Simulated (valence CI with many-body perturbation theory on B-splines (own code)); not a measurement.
Valence orbitals of Og XCVIII

Calculated by relativistic CI+MBPT: three valence electrons over a frozen Dirac-Fock core [Ar], a basis of 7 s, 7 p, 8 d, 6 f, 4 g, 1 h functions for each j, with the one-electron correlation potential Σ1 (screened to all orders), the two-electron term Σ2, the three-electron term Σ3, Breit, model QED; selected single and double excitations, second order for the rest, scaled by the run's own slope (own B-spline code, finite nucleus).

The last digits are not significant, and no measured levels were compared; by estimate large intervals hold to a few tenths of a per cent, small ones and those within an open d or f shell to about a per cent. Excitations out of the core, of the other parity, are not computed and may begin above about 441 eV (a cautious bound); beyond it only levels of the ground parity were kept, without lifetimes. Only levels of the ground parity were solved; by the run's estimate the other parity begins above the list, which can be wrong where configurations are misplaced. The start configuration was taken from a lighter ion of the sequence.

These are the spectroscopic orbitals of the CI (the correlating ones are not listed), shaped by the core and the other valence electrons. h is the expectation value of the core's Dirac-Fock operator, without the valence repulsion; Σ1 is computed up to l = 3 at one energy for each symmetry, that of its lowest orbital but kept below the first core excitation, so for empty shells it is not the orbital's own correlation shift; Breit and QED include the response of the core.

```
Orbital  h (hartree)  Σ1 (cm⁻¹)  Breit (cm⁻¹)  QED (cm⁻¹)  ⟨r⟩ (bohr)
  4s1/2      -411.01     -11771        126683       87412      0.1833
  5s1/2      -249.26      -4265         57805       41748      0.3032
  6s1/2      -166.97      -2098         30702       22966      0.4538
  4p1/2      -404.83     -14239        200486       25439      0.1764
  5p1/2      -246.24      -5312         93773       12168      0.2972
  6p1/2      -165.29      -2667         48921        6701      0.4488
  4p3/2      -347.67      -9773         71808       24518      0.2080
  5p3/2      -218.38      -3937         35741       12392      0.3370
  6p3/2      -149.69      -2037         24827        7062      0.4969
  3d3/2      -618.75     -26460        183536       -4777     0.09110
  4d3/2      -339.32     -13329         71272       -95.0      0.1923
  5d3/2      -214.33      -5367         35768         239      0.3234
  3d5/2         -594     -16893         98445        5353     0.09702
  4d5/2      -329.28     -10993         39716        3479      0.1996
  5d5/2      -209.25      -4263         19988        1986      0.3323
  4f5/2      -322.62     -30494         15836       -2791      0.1733
  5f5/2      -206.15     -11548          7154       -1317      0.3074
  4f7/2      -318.67     -18958          4939        -404      0.1769
  5f7/2      -204.07      -7357          2592        -102      0.3116
  5g7/2      -202.38                     1543        -523      0.2745
  5g9/2      -201.28                      253         119      0.2769
```

Among the shells of the start configuration 3d3, Σ1 is largest in size for 3d3/2, where it is 0.019 % of h.

Lowest root of each symmetry, sizes in configuration state functions:

| J | Parity | Roots | Reference | Variational | Second order | Change by selected CI (cm⁻¹) | Change by second order (cm⁻¹) |
| --- | --- | --- | --- | --- | --- | --- | --- |
| 1/2 | even | 1 | 55 | 1916 | 451 | -9089 | 0 |
| 3/2 | even | 2 | 93 | 3278 | 912 | -10016 | 0 |
| 5/2 | even | 2 | 105 | 3965 | 1138 | -7252 | -1 |
| 7/2 | even | 1 | 90 | 3764 | 1269 | -7950 | -2 |
| 9/2 | even | 1 | 68 | 3149 | 1129 | -7340 | -1 |

The calculation behind this took 11 s of wall time on one thread of Intel Xeon at 2.3 GHz. The host was shared with other jobs, which can slow a run.
